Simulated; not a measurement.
Values are calculated unless marked as measured or tabulated.
All-electron atom: Rf+ in [Rn] 5f14 6d1 7s2. Level of theory: Dirac Kohn-Sham, BLYP, spin-unpolarised, spherical densities, point nucleus; open shells are shared between the two j in proportion to 2j + 1; speed of light set to 1370.36 atomic units (10 times the physical value, a model run) (a radial shooting solver on a logarithmic mesh with Libxc functionals).

Normalised radial functions P(r) = r R(r) (large component), r in bohr:

r,6p3/2,5f5/2,6d3/2
0.001743,0.0032,0.0000,0.0000
0.0024,0.0059,0.0000,0.0001
0.003305,0.0106,0.0000,0.0002
0.004552,0.0188,0.0000,0.0004
0.006268,0.0325,0.0000,0.0011
0.008632,0.0542,0.0002,0.0026
0.01189,0.0858,0.0005,0.0062
0.01637,0.1259,0.0016,0.0138
0.02254,0.1643,0.0050,0.0290
0.03105,0.1765,0.0147,0.0565
0.04275,0.1247,0.0401,0.0978
0.05888,-0.0141,0.0995,0.1426
0.08044,-0.1841,0.2139,0.1568
0.1108,-0.2368,0.3982,0.0908
0.1525,-0.0245,0.5911,-0.0682
0.2101,0.2910,0.6223,-0.2094
0.2893,0.2515,0.2962,-0.1431
0.3984,-0.2326,-0.3640,0.1408
0.5487,-0.4895,-0.9878,0.3305
0.7556,-0.0105,-1.1663,0.1367
1.041,0.7066,-0.9058,-0.3095
1.433,0.9482,-0.5111,-0.6603
1.973,0.6682,-0.2115,-0.7253
2.718,0.2826,-0.0615,-0.5545
3.742,0.0690,-0.0114,-0.3067
5.154,0.0084,-0.0011,-0.1148
7.097,0.0004,0.0000,-0.0255
9.774,0.0000,0.0000,-0.0028

6p3/2: eigenvalue -38.627 eV, 4 radial nodes at r = 0.0574, 0.156, 0.347, 0.759 bohr, <r> = 1.56 bohr, 90 % of the charge inside 2.25 bohr. 5f5/2: eigenvalue -38.448 eV, 1 radial node at r = 0.338 bohr, <r> = 0.882 bohr, 90 % of the charge inside 1.37 bohr. 6d3/2: eigenvalue -12.065 eV, 3 radial nodes at r = 0.135, 0.345, 0.840 bohr, <r> = 2.26 bohr, 90 % of the charge inside 3.46 bohr.

Time and hardware: the run behind this took 0.22 s on one thread (processor not recorded).
